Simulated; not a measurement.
Values are calculated unless marked as measured or tabulated.
Kinetic energies: the exact non-interacting value of the Kohn-Sham orbitals and orbital-free approximations, in hartree. Species: H 1s1; Cm+ [Rn] 5f7 7s2; Se11+ [Ar] 3d5; B2+ [He] 2s1; As3+ [Ar] 3d10 4s2. Code: a radial shooting solver on a logarithmic mesh with Libxc functionals. Model: non-relativistic Kohn-Sham, PBE, spin-polarised, spherical densities, point nucleus. Every spin shell is full or empty, so the densities are truly spherical. Functionals are evaluated on that one density, not self-consistently.

functional             H      Cm+    Se11+      B2+     As3+
exact           0.494812  28391.5  2349.73  23.3362  2232.13
Thomas-Fermi     0.45033    27160   2205.0   21.010   2096.0
LC94             0.50316    28404   2349.8   23.428   2231.6
Perdew 92        0.50541    28212   2332.7   23.479   2214.9
Thakkar          0.50430    28160   2338.8   23.480   2220.8
LKT              0.80001    32614   2896.9   36.458   2736.1
PG1              0.76322    31678   2784.9   34.739   2630.9
DePristo-Kress   0.50462    28338   2347.7   23.309   2229.4
Ernzerhof        0.52321    28264   2342.4   24.123   2222.8

Timing: 5 timed runs behind this took 0.11 to 0.48 s of wall time each (median 0.21 s), on one thread (processor not recorded).
